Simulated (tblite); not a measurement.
Method: GFN2-xTB as coded in tblite; computed harmonic values from a numerical Hessian at the method's own geometry, unscaled. The method is semi-empirical: single wavenumbers can be off by several per cent or more. Modes of hydrogen on phosphorus and silicon can be 10 to 20 % off. One conformer each. Open shells enter through the occupations alone, without spin polarisation, and single modes of such species can be off by tens of per cent. Thermal functions are those of the rigid rotor and harmonic oscillator, without mixing of conformers.

Question: Order these by their ideal-gas entropy at 200 K and 1 bar, highest first (cal/(mol K)).
A. `C[C@@]1(C[SiH3])C=C(Cl)C[SiH2]1`
B. `CS/C([SiH3])=C\[SiH2]P`
C. `[PH-]Cc1ccccc1`
D. `O=C1C=CO[C](F)C1` [radical]
E. `C1[SiH2]C[SiH2][C@H]([Si@@H]1P)F`

Answer: B (98.3), E (95.4), A (91.5), C (76.8), D (75.1).

```json
{"SMILES": "CS/C([SiH3])=C\\[SiH2]P", "atoms": "18", "mass (u)": "165.99", "symmetry number": "1", "modes under 300 cm⁻¹": "10", "ZPE (kcal/mol)": "73.7", "S translation (cal/(mol K))": "39.3", "S rotation": "29.6", "S vibration": "29.4", "S spin": "0.0", "S": "98.3", "Cp": "36.0"}
{"SMILES": "F[C@@H]1[SiH2]C[SiH2]C[Si@H]1P", "atoms": "20", "mass (u)": "182.00", "symmetry number": "1", "modes under 300 cm⁻¹": "10", "ZPE (kcal/mol)": "82.6", "S translation (cal/(mol K))": "39.5", "S rotation": "29.7", "S vibration": "26.2", "S spin": "0.0", "S": "95.4", "Cp": "36.9"}
{"SMILES": "C[C@@]1(C[SiH3])C=C(Cl)C[SiH2]1", "atoms": "22", "mass (u)": "176.02", "symmetry number": "1", "modes under 300 cm⁻¹": "9", "ZPE (kcal/mol)": "102.1", "S translation (cal/(mol K))": "39.4", "S rotation": "29.6", "S vibration": "22.5", "S spin": "0.0", "S": "91.5", "Cp": "35.2"}
{"SMILES": "[PH-]Cc1ccccc1", "atoms": "16", "mass (u)": "123.04", "symmetry number": "1", "modes under 300 cm⁻¹": "4", "ZPE (kcal/mol)": "76.7", "S translation (cal/(mol K))": "38.4", "S rotation": "27.6", "S vibration": "10.9", "S spin": "0.0", "S": "76.8", "Cp": "22.0"}
{"SMILES": "O=C1C=CO[C](F)C1", "atoms": "12", "mass (u)": "115.02", "symmetry number": "1", "modes under 300 cm⁻¹": "3", "ZPE (kcal/mol)": "49.3", "S translation (cal/(mol K))": "38.2", "S rotation": "26.8", "S vibration": "8.8", "S spin": "1.4", "S": "75.1", "Cp": "19.9"}
```

Entropies and Cp are for 200 K and 1 bar.

Cost: 5 timed runs behind this (GFN2-xTB harmonic vibrations; inputs of 12 to 22 atoms) needed 0.44 to 2.1 s of wall time each (median 0.91 s), on one thread of various AMD EPYC, Arm Neoverse and Intel Xeon processors. The hosts were shared, so the times are rough.
